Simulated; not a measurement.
Polarisability of neutral neptunium, [Rn] 5f4 6d1 7s2, at imaginary frequency. Method: scalar-relativistic Kohn-Sham, LB94 model potential, spin-polarised, spherical densities, finite nucleus; open shells are filled with parallel spins first (spin-orbit coupling, left out, can overturn this in heavy ions); Fermi nuclear charge, rms radius 5.7436 fm; computed with a radial shooting solver on a logarithmic mesh with Libxc functionals. Response by self-consistent Sternheimer equations with the Hartree and adiabatic LDA kernel, the relativistic mass of each level held fixed and spin-orbit coupling left out.

w (hartree),alpha1(iw) (bohr^3)
0.00266,108.1
0.0143,107.2
0.0360,102.8
0.0697,91.23
0.118,72.37
0.186,51.38
0.280,33.95
0.413,21.87
0.605,14.06
0.892,8.949
1.35,5.437
2.12,3.009
3.59,1.435
6.94,0.5260
17.5,0.1165

Static values: alpha1 = 108.1 bohr^3 (16.02 angstrom^3; uncoupled 204.8). Recommended static value: 151 bohr^3 (Schwerdtfeger and Nagle, 2023 table).

Timing: the calculation behind this took 1.9 s of wall time on one thread (processor not recorded).
